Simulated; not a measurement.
Ac35+, configuration [Kr] 4d10 4f8.

Calculated with a radial shooting solver on a logarithmic mesh with Libxc functionals: Dirac Kohn-Sham, exchange-only PBE, spin-unpolarised, spherical densities, finite nucleus; open shells fill j = l - 1/2 first; Fermi nuclear charge, rms radius 5.6697 fm.

Energy parts (hartree):
total: -25119.7860
kinetic: 30331.6907
electron-nucleus: -61886.5267
Hartree: 6832.1055
exchange: -397.0555

Orbitals (lengths in bohr, moments of r in powers of bohr; r(max) is where P^2 peaks):
orbital  occ.  eigenvalue (hartree)       <r^4>    r(max)
1s1/2       2             -3969.339   2.336e-07  0.008617
2s1/2       2             -769.2253  0.00003220   0.05104
2p1/2       2             -743.2565  0.00001856   0.03671
2p3/2       4             -623.7667  0.00003330   0.04526
3s1/2       2             -225.3132    0.001134    0.1437
3p1/2       2             -213.4444   0.0009651    0.1332
3p3/2       4             -185.9833    0.001470    0.1502
3d3/2       4             -166.8269   0.0009357    0.1158
3d5/2       6             -161.1495    0.001057    0.1203
4s1/2       2             -86.76084     0.02077    0.3160
4p1/2       2             -81.43132     0.02084    0.3115
4p3/2       4             -73.76383     0.02949    0.3424
4d3/2       4             -65.19153     0.02910    0.3283
4d5/2       6             -63.69482     0.03191    0.3370
4f5/2       6             -52.74786     0.02718    0.2814
4f7/2       2             -52.33105     0.02828    0.2849

The highest occupied level is 4f7/2 at -1424.0 eV. Summed over all electrons, <r^2> = 4.028 bohr^2, which gives a Langevin (diamagnetic) susceptibility term of -3.19 x 10^-6 cm^3/mol.

Cost: the run behind this took 0.1 s on one thread (processor not recorded).
